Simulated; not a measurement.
C28H12N4Ni⁺, that is Ni tetraethynylporphyrin with one electron fewer. Charge 1, multiplicity 2. Geometry PBE-D4/def2-SVP, that of the neutral singlet.

```xyz
45

C    -4.622    0.951    3.866
C    -3.693    0.761    3.088
C    -2.613    0.538    2.184
C    -2.073   -0.751    2.072
C    -2.572   -1.863    2.838
C    -1.822   -2.947    2.477
C    -0.877   -2.479    1.497
N    -1.028   -1.126    1.245
C     0.066   -3.328    0.899
C     0.092   -4.705    1.270
C     0.112   -5.889    1.589
C     0.985   -2.861   -0.052
C     1.959   -3.723   -0.669
C     2.675   -2.940   -1.531
C     2.126   -1.613   -1.427
N     1.085   -1.560   -0.516
C     2.617   -0.537   -2.179
C     3.701   -0.759   -3.081
C     4.631   -0.950   -3.856
C     2.074    0.752   -2.072
C     2.570    1.863   -2.841
C     1.816    2.946   -2.484
C     0.873    2.478   -1.502
N     1.028    1.126   -1.246
C    -0.070    3.326   -0.904
C    -0.099    4.703   -1.277
C    -0.123    5.887   -1.597
C    -0.985    2.861    0.051
C    -1.957    3.724    0.671
C    -2.669    2.942    1.537
C    -2.121    1.615    1.431
N    -1.083    1.561    0.517
H    -5.441    1.118    4.552
H    -3.395   -1.796    3.556
H    -1.882   -3.982    2.828
H     0.130   -6.933    1.870
H     2.061   -4.791   -0.452
H     3.505   -3.212   -2.191
H     5.452   -1.119   -4.539
H     3.394    1.795   -3.558
H     1.873    3.980   -2.838
H    -0.144    6.930   -1.878
H    -2.059    4.791    0.453
H    -3.497    3.214    2.200
Ni    0.000    0.000    0.000
```

B3LYP takes the VWN-RPA correlation. Single mean-field runs in def2-SVP are fitted with def2-universal-jkfit. At PBE-D4/def2-SVP the gap within one spin of the charge 1 doublet nearly closes, so an electron or hole may be smeared out by delocalisation error. At r2SCAN-D4/def2-SVP, B3LYP-D4/def2-SVP, CAM-B3LYP-D4/def2-SVP, ωB97X-V/def2-SVP the charge 1 doublet is spin-contaminated (final ⟨S²⟩ up to 1.28, 0.75 for a pure state).

Task: Estimate the α-spin orbital energies around the gap (eV) with PBE-D4/def2-SVP, r2SCAN-D4/def2-SVP, B3LYP-D4/def2-SVP, CAM-B3LYP-D4/def2-SVP, ωB97X-V/def2-SVP.

Result: 
| orbital | PBE-D4/def2-SVP | r2SCAN-D4/def2-SVP | B3LYP-D4/def2-SVP | CAM-B3LYP-D4/def2-SVP | ωB97X-V/def2-SVP |
| --- | --- | --- | --- | --- | --- |
| HOMO−5 | -9.40 | -9.66 | -10.22 | -11.92 | -12.94 |
| HOMO−4 | -8.48 | -8.73 | -10.16 | -11.78 | -12.85 |
| HOMO−3 | -8.43 | -8.71 | -9.77 | -11.43 | -12.47 |
| HOMO−2 | -8.24 | -8.62 | -9.73 | -11.40 | -12.45 |
| HOMO−1 | -8.24 | -8.57 | -8.99 | -10.14 | -10.89 |
| HOMO | -8.22 | -8.51 | -8.81 | -9.57 | -10.17 |
| LUMO | -6.69 | -6.64 | -6.16 | -5.37 | -4.75 |
| LUMO+1 | -6.56 | -6.63 | -6.16 | -5.37 | -4.75 |
| LUMO+2 | -6.56 | -6.37 | -5.04 | -3.53 | -2.61 |
| LUMO+3 | -5.44 | -5.43 | -4.74 | -3.40 | -2.35 |
| LUMO+4 | -3.41 | -3.21 | -2.51 | -1.08 | -0.06 |
| LUMO+5 | -3.37 | -3.19 | -2.45 | -0.97 | 0.08 |
| β HOMO | -8.15 | -8.49 | -8.99 | -10.15 | -10.99 |
| β LUMO | -8.15 | -8.15 | -7.80 | -6.97 | -6.33 |

Wall-clock times with 45 atoms in the input: B3LYP-D4/def2-SVP single point, 10 s; CAM-B3LYP-D4/def2-SVP single point, 13 s; r2SCAN-D4/def2-SVP single point, 15 s; PBE-D4/def2-SVP single point, 20 s; wB97X-V/def2-SVP single point, 33 s. They ran on one NVIDIA H100 GPU, with 2 threads of AMD EPYC 7R13. Launch command: `dft run in.yaml --threads 2 --pin off --events-out ev --progress --plain --max-ram 22528MiB --backend cuda --devices 0, --max-vram 18GiB`. Each time covers all that its run computed. The hosts and some GPUs were shared with other jobs. The program was a development build.
